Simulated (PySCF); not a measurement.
Al2(mu-H)2(Me)4 (C4H14Al2), SMILES [CH3][AlH][CH3].[CH3][AlH][CH3] (of the two monomers; the molecule is their bridged dimer), neutral, multiplicity 1.

The structure is a stationary point at B3LYP-D3(BJ)/def2-SVP. The isomer is the one that the SMILES or the coordinates give; other isomers of the formula were not compared.

The numbers are results of PBE/def2-TZVP (PySCF), not measurements.

The molecule is in vacuum.

Computed frontier levels, gap, dipole moment:
```json
{
 "highest_occupied_level": "-6.42 eV",
 "lowest_empty_level": "-0.68 eV",
 "orbital_gap": "5.74 eV",
 "dipole_moment": "0.00 D",
 "quadrupole, principal values (traceless, Buckingham form, about the centre of nuclear charge)": "-5.22, 0.81, 4.41 D·Å"
}
```
